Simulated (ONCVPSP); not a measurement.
Pseudopotential generation for niobium (Nb): ONCV, LDA (Perdew-Wang 92), scalar-relativistic.

```
Element                 : niobium (Nb)
Generator               : ONCVPSP 4.0.1
Type                    : optimised norm-conserving Vanderbilt (ONCV)
Functional              : LDA (Perdew-Wang 92)
Relativity              : scalar-relativistic
Frozen core             : [Ar] 3d10
Valence charge          : 13
Reference configuration : 4s2 4p6 4d4 5s1
Partial waves           : 4s+5s: rc 1.50 bohr, ncon 4, nbas 8, qcut 6.8 1/bohr, 2 projectors; 4p: rc 1.95 bohr, ncon 3, nbas 6, qcut 7.7 1/bohr, 3 projectors, debl 0.7 Ha; 4d: rc 2.15 bohr, ncon 3, nbas 7, qcut 8.2 1/bohr, 2 projectors, debl 2.7 Ha
Local potential         : polynomial inside 1.05 bohr (lpopt 5, dvloc0 0 Ha)
Core correction         : polynomial model core, fcfact 0.4
```

In the p channel the program set the typed energies aside and used -1.272, 0.250, 0.950 Ha.

All-electron outer shells of the reference configuration (LDA (PZ), scalar-relativistic, ld1.x):

| shell | level (eV) | outermost node (bohr) | outermost maximum (bohr) |
| --- | --- | --- | --- |
| 3d | -196.60 | – | 0.33 |
| 4s | -58.46 | 0.53 | 1.02 |
| 4p | -34.61 | 0.54 | 1.12 |
| 5s | -4.20 | 1.40 | 3.04 |
| 4d | -3.21 | 0.55 | 1.51 |

Problem. Does the generator finish with these settings?

Solution. Yes, a potential is produced and its reference levels are reproduced.

Problem. Estimate the cutoffs (Ha) at which the residual kinetic energy of the hardest occupied pseudo-wave falls to 1 and 0.1 mHa per electron.

Solution. 20 Ha and 24 Ha.

Problem. What does a ghost test show?

Solution. No bound ghost flagged; GHOST(+) flagged for s at 130.5 eV.

Its largest configuration-test error is -1.4 meV (4s2 4p6 4d4 5s0). 2 of 4 tests not solved or not reliable.

Cost: the ONCVPSP run behind this took 4.2 s on one thread (processor not recorded).
